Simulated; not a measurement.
Results at the PBE0-D4/def2-TZVP geometry: HOMO energy (PBE/def2-TZVPP) -5.59 eV; size of the dipole moment (ωB97M-V/def2-TZVPP) 1.29 D; HOMO–LUMO gap (PBE/def2-TZVPP) 3.84 eV.

Problem. Which molecule gave them?
A. `C=C1[SiH2][SiH2]S1`
B. `OC[SiH2][SbH2]`
C. `NCC[SiH2]F`
D. `C#C[SiH2]S[SiH3]`

Solution. A. The others give `NCC[SiH2]F`: -5.54, 1.21, 5.10; `C#C[SiH2]S[SiH3]`: -6.38, 1.43, 4.74; `OC[SiH2][SbH2]`: -6.01, 1.36, 4.77.

Wall time of a run on species here: PBE0-D4/def2-TZVP vibrational analysis, 2.9 min. It ran on 4 threads of Arm Neoverse V2. Shared host; development build.
